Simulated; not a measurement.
Results of a calculation; reference values are marked as such.
The potassium ion K+, 18 electrons, occupied as [Ar].

Code: a radial shooting solver on a logarithmic mesh with Libxc functionals. Model: scalar-relativistic Kohn-Sham, PBEsol, spin-unpolarised, spherical densities, finite nucleus; Fermi nuclear charge, rms radius 3.4349 fm.

Energy parts (hartree):
| part | energy |
|---|---|
| total | -601.12880 |
| kinetic | 604.64634 |
| electron-nucleus | -1427.49414 |
| Hartree | 254.14652 |
| exchange-correlation | -32.42752 |

Orbitals (lengths in bohr, moments of r in powers of bohr; r(90%) holds 90 % of the orbital's charge):
orbital  occ.  eigenvalue (hartree)     <r^2>  r(90%)
1s          2             -129.4802  0.008853   0.145
2s          2             -13.19226    0.1786   0.605
2p          6             -10.51104    0.1527   0.580
3s          2              -1.51914     1.861    1.91
3p          6              -0.91247     2.413    2.22

The highest occupied level is 3p at -24.830 eV. The density falls to 0.001 e/bohr^3 at r = 3.31 bohr.

The calculation behind this took 0.08 s (wall time) on one thread (processor not recorded).
